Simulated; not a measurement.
Consider the cleavage of the Si–B bond: `CB(F)[SiH2]F` + `CN[SiH2]Cl` → `CN([SiH2]F)[SiH2]Cl` + `CBF`.

Calculated with an electronic-structure code (gas phase, PBE0-D4/def2-TZVP geometries, no zero-point term in ΔE). CCSD(T)/CBS adds triple-zeta CCSD(T) − MP2 to the extrapolated MP2 energy (def2 sets, frozen cores). This one scheme is used for every species. DFT in def2-TZVPP. B3LYP here is the variant with VWN-RPA as its local correlation; programs differ in this. One conformer a species, not always the lowest.

`CB(F)[SiH2]F`:

Cartesian coordinates in Å:
```
C -0.832 -1.355 0.035
B 0.198 -0.374 -0.591
F 0.822 -0.706 -1.720
Si 0.699 1.438 0.205
F -0.141 1.678 1.557
H -1.007 -2.250 -0.566
H -0.483 -1.659 1.031
H -1.784 -0.845 0.217
H 2.144 1.513 0.556
H 0.385 2.559 -0.723
```

`CN[SiH2]Cl`:

Z-matrix (Å, degrees):
```
C
N 1 1.450
H 1 1.096 2 113.1
H 1 1.093 2 110.8 3 -122.0
H 1 1.093 2 109.4 3 119.9
Si 2 1.697 1 123.8 3 -88.7
H 2 1.008 1 113.6 3 65.8
Cl 6 2.075 2 114.8 1 68.9
H 6 1.479 2 108.8 1 -48.4
H 6 1.479 2 108.1 1 -172.4
```

`CN([SiH2]F)[SiH2]Cl`:

```xyz
13

C     1.125    0.071    1.019
N     0.022   -0.012    0.055
Si   -1.152   -1.242    0.245
F    -2.203   -0.890    1.400
Si   -0.032    1.179   -1.180
Cl    1.538    0.943   -2.493
H     1.178   -0.841    1.619
H     0.999    0.916    1.702
H     2.084    0.179    0.505
H    -1.910   -1.376   -1.016
H    -0.485   -2.489    0.683
H     0.134    2.534   -0.609
H    -1.296    1.028   -1.930
```

`CBF`:

Z-matrix (Å, degrees):
```
C
B 1 1.553
H 1 1.096 2 109.6
H 1 1.091 2 114.0 3 122.5
H 1 1.096 2 109.7 3 -114.9
F 2 1.327 1 120.6 3 -122.2
H 2 1.202 1 123.5 3 57.8
```

**Question.** Is it downhill or uphill in electronic energy at CCSD(T)/CBS, and by how much? (An estimate is asked.)

**Answer.** Computed: Downhill: ΔE = -107.1 kJ/mol.

**Question.** What do these levels give: PBE0-D4, B3LYP-D4, ωB97X-V, PBE, r2SCAN, SCS-MP2/def2-TZVPP, CCSD/def2-TZVPP, CCSD(T)/def2-TZVPP, HF/def2-QZVPP, SCS-MP2/def2-QZVPP, HF/CBS(def2), CCSD/CBS(def2)? (An estimate is asked.)

**Answer.** The calculation gave: PBE0-D4 -93.3, B3LYP-D4 -100.9, ωB97X-V -99.9, PBE -81.2, r2SCAN -97.4, SCS-MP2/def2-TZVPP -114.0, CCSD/def2-TZVPP -106.8, CCSD(T)/def2-TZVPP -107.6, HF/def2-QZVPP -108.5, SCS-MP2/def2-QZVPP -114.0, HF/CBS(def2) -108.7, CCSD/CBS(def2) -106.3 kJ/mol.

Largest T1 diagnostic among the species: 0.013.

The D4 term adds −8.3 kJ/mol with B3LYP and −4.5 kJ/mol with PBE0; it sums over pairs of atoms, weighted by their polarisabilities, and B3LYP, whose exchange is more repulsive, gets the larger term. From PBE to PBE0 (25 % exact exchange), in def2-TZVPP and without D4, ΔE moves by −7.6 kJ/mol.

Wall-clock times of runs on species here (7 to 13 atoms): PBE0-D4/def2-TZVPP single point (4 runs), 1.7 to 7 s each on 2 to 4 threads, plus one NVIDIA H100 GPU for one of the runs; B3LYP-D4/def2-TZVPP single point (4 runs), 2.1 to 8 s each on 2 to 4 threads, plus one NVIDIA H100 GPU for one of the runs; CCSD(T)/def2-QZVPP single point, 14 s on one NVIDIA H100 GPU, with 2 threads; MP2/def2-QZVPP single point (3 runs), 8 to 24 s each on 2 to 4 threads, plus one NVIDIA H100 GPU for one of the runs; PBE0-D4/def2-TZVP relaxation (4 runs), 18 s to 2.9 min each on 2 to 4 threads, plus one NVIDIA H100 GPU for one of the runs; PBE0-D4/def2-TZVP vibrational analysis (2 runs), 48 s to 2.5 min each on 2 threads. They ran on AMD EPYC 7R13 or Intel Xeon Platinum 8488C (where recorded). Some hosts and some GPUs were shared, and the program was a development build.
